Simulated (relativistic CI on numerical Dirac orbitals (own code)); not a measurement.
**The 41-electron sequence from Tl XLI to Fm LX**

Method of calculation: Dirac-Coulomb-Breit CI, orbitals from a KLI potential per configuration, model QED, unscaled Slater integrals (own radial code, finite nucleus).

Configuration list (outside the closed core [Ar] 3d10): 4s2.4p6.4d5, 4s2.4p6.4d4.5s, 4s2.4p5.4d6, 4s.4p6.4d6, 4s2.4p6.4d4.5p, 4s2.4p6.4d3.5s2, 4s2.4p6.4d2.5s2.5p. Double excitations out of closed p, d and f shells are left out; levels of such configurations are missing from the list, as are those of other unlisted configurations, and high levels can miss mixing partners.

Energies above each ion's lowest level, in eV. Levels are followed by their leading LS label, which can pass from one level to another where the coupling changes.

```tsv
Ion	4s2.4p6.4d5 6S_5/2	4s2.4p6.4d5 4G_7/2	4s2.4p6.4d5 4D_3/2	4s2.4p6.4d5 2H_11/2	4s2.4p6.4d5 2G_9/2	4s2.4p6.4d5 2D_5/2	4s2.4p6.4d5 2F_7/2
Tl XLI	22.711	28.456	29.048	29.591	31.728	33.213	35.342
Pb XLII	24.57	30.394	31.01	31.545	33.749	35.295	37.426
Bi XLIII	26.534	32.436	33.076	33.604	35.872	37.478	39.614
At XLV	30.791	36.846	37.536	38.045	40.443	0	44.316
Rn XLVI	33.091	39.221	39.936	40.434	42.897	0	46.836
Fr XLVII	35.508	41.714	42.455	42.941	45.469	0	49.475
Ra XLVIII	38.047	44.329	45.095	45.568	48.161	0	52.234
Ac XLIX	40.712	47.069	47.861	48.321	50.977	0	55.119
Th L	43.506	49.939	50.757	51.202	53.923	0	58.133
Pa LI	46.433	52.941	53.786	54.215	57	0	61.28
Cm LVI	63.207	70.093	71.075	71.411	74.519	0	79.151
Bk LVII	67.019	73.981	74.991	75.306	78.479	0	83.183
Cf LVIII	70.994	78.032	79.071	79.364	82.602	0	87.377
Es LIX	75.137	82.251	83.318	83.588	86.891	0	91.739
Fm LX	79.452	86.642	87.739	87.984	91.352	0	96.274
```

The lowest level keeps the configuration 4s2.4p6.4d5 and J = 5/2 throughout.

Between Z = 97 and 100 the energy of 4s2.4p6.4d5 6S_5/2 follows a local power law Z^5.6. For orientation: electrostatic splittings inside a shell grow about linearly with the screened charge, excitations that change n as its square, and fine structure as its fourth power; written in Z itself the exponents are larger, since the screened charge grows faster in proportion.

Cost: 15 timed runs behind this took 0.42 to 0.48 s of wall time each (median 0.45 s), on one thread of Intel Xeon Platinum 8375C (Ice Lake). The hosts were shared, so the times are rough.
